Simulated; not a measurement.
Values are calculated unless marked as measured or tabulated.
Bk V, configuration [Hg] 5f7.5 6p5.5 (fractional occupations, a model configuration).

Level of theory: Dirac Kohn-Sham, exchange-only LDA, spin-unpolarised, spherical densities, finite nucleus; open shells fill j = l - 1/2 first; Fermi nuclear charge, rms radius 5.82 fm (estimated from 0.836 A^(1/3) + 0.57 fm) (a radial shooting solver on a logarithmic mesh with Libxc functionals).

Energy parts (Ry):
total: -64339.9448
kinetic: 81117.2451
electron-nucleus: -167986.9462
Hartree: 23531.8436
exchange: -1002.0873

Orbitals (lengths in bohr, moments of r in powers of bohr; r(90%) holds 90 % of the orbital's charge):
orbital	occ.	eigenvalue (Ry)	<1/r>	r(90%)	<r>	<r^4>
1s1/2	2	-9675.711	134.9	0.0235	0.01261	1.477e-07
2s1/2	2	-1846.977	34.55	0.0827	0.05206	0.00001947
2p1/2	2	-1787.294	34.59	0.0712	0.04178	0.00001090
2p3/2	4	-1420.482	24.23	0.0858	0.05271	0.00002261
3s1/2	2	-476.3077	12.49	0.201	0.1359	0.0006911
3p1/2	2	-448.4421	12.42	0.193	0.1271	0.0005782
3p3/2	4	-362.7692	9.673	0.220	0.1467	0.0009820
3d3/2	4	-318.3434	9.580	0.196	0.1261	0.0006124
3d5/2	6	-301.4937	9.057	0.203	0.1318	0.0007102
4s1/2	2	-127.2046	5.365	0.421	0.2939	0.01366
4p1/2	2	-114.3275	5.262	0.422	0.2910	0.01368
4p3/2	4	-91.37957	4.315	0.475	0.3291	0.02199
4d3/2	4	-70.83505	4.143	0.479	0.3236	0.02232
4d5/2	6	-66.69468	3.958	0.494	0.3346	0.02535
4f5/2	6	-39.60789	3.712	0.492	0.3190	0.02464
4f7/2	8	-38.48118	3.643	0.499	0.3244	0.02618
5s1/2	2	-31.26653	2.425	0.849	0.6015	0.2292
5p1/2	2	-26.03084	2.316	0.883	0.6212	0.2674
5p3/2	4	-20.21427	1.956	0.997	0.7016	0.4351
5d3/2	4	-12.50495	1.737	1.12	0.7721	0.6873
5d5/2	6	-11.63628	1.665	1.16	0.7997	0.7925
6s1/2	2	-6.93864	1.031	1.85	1.305	5.121
6p1/2	2	-5.34244	0.9257	2.05	1.435	7.714
6p3/2	3.5	-4.33415	0.7816	2.36	1.653	13.48
5f5/2	6	-3.31949	1.177	1.76	1.120	4.260
5f7/2	1.5	-3.19891	1.147	1.81	1.147	4.728

The highest occupied level is 5f7/2 at -43.523 eV. The electron density at the nucleus is 9.411e+06 e/bohr^3. Summed over all electrons, <r^2> = 45.63 bohr^2, which gives a Langevin (diamagnetic) susceptibility term of -36.1 x 10^-6 cm^3/mol.

Time and hardware: the run behind this took 0.18 s (wall time) on one thread (processor not recorded).
